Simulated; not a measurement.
Harmonic frequencies (cm⁻¹) at PBE0-D4/def2-TZVP from the program: 276, 296, 450, 464, 489, 736, 883, 935, 1091, 1464, 1992, 3165.

Which molecule is it?
A. `FC(Cl)C=S`
B. `F/C=[C](\F)[AlH2]`
C. `[Cl][Al]1[CH]=[CH]1`
D. `Cl[C]1=[CH][AlH]1`

D.

Wall-clock times of runs on species here: PBE0-D4/def2-TZVP vibrational analysis (4 runs), 74 s to 2.5 min each. They ran on 2 to 4 threads of Arm Neoverse V1 (where recorded). Some shared hosts; development build.
